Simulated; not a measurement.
The numbers below are computed, except where a source is named.
Question: The mean radii <r> (bohr) of the occupied orbitals of an atom or ion are listed with their occupations. Level of theory: non-relativistic Kohn-Sham, TPSS, spin-polarised, spherical densities, point nucleus; meta-GGA in the generalised Kohn-Sham scheme (a radial shooting solver on a logarithmic mesh with Libxc functionals).

| orbital | occ. | <r> |
|---|---|---|
| 1s up | 1 | 0.01467 |
| 1s down | 1 | 0.01467 |
| 2s up | 1 | 0.06111 |
| 2s down | 1 | 0.06111 |
| 2p up | 3 | 0.05147 |
| 2p down | 3 | 0.05147 |
| 3s up | 1 | 0.1505 |
| 3s down | 1 | 0.1505 |
| 3p up | 3 | 0.1423 |
| 3p down | 3 | 0.1423 |
| 3d up | 5 | 0.1227 |
| 3d down | 5 | 0.1227 |
| 4s up | 1 | 0.3113 |
| 4s down | 1 | 0.3112 |
| 4p up | 3 | 0.3085 |
| 4p down | 3 | 0.3083 |
| 4d up | 5 | 0.2997 |
| 4d down | 5 | 0.2995 |
| 4f up | 7 | 0.2773 |
| 4f down | 7 | 0.2770 |
| 5s up | 1 | 0.5680 |
| 5s down | 1 | 0.5678 |
| 5p up | 3 | 0.5748 |

Name the element and its charge. Open shells, if any, are filled with parallel spins first.

Answer: Z = 103, lawrencium, charge +38: Lr38+ in [Kr] 4d10 4f14 5s2 5p3. The 1s radius gives Z: for a bare nucleus <r> = 1.5/Z, 0.01456 bohr for Z = 103, and screening makes it slightly larger (0.01467 here). The occupations add up to 65, and the charge is Z minus that.

Time and hardware: the run behind this needed 0.22 s of wall time on one thread (processor not recorded).
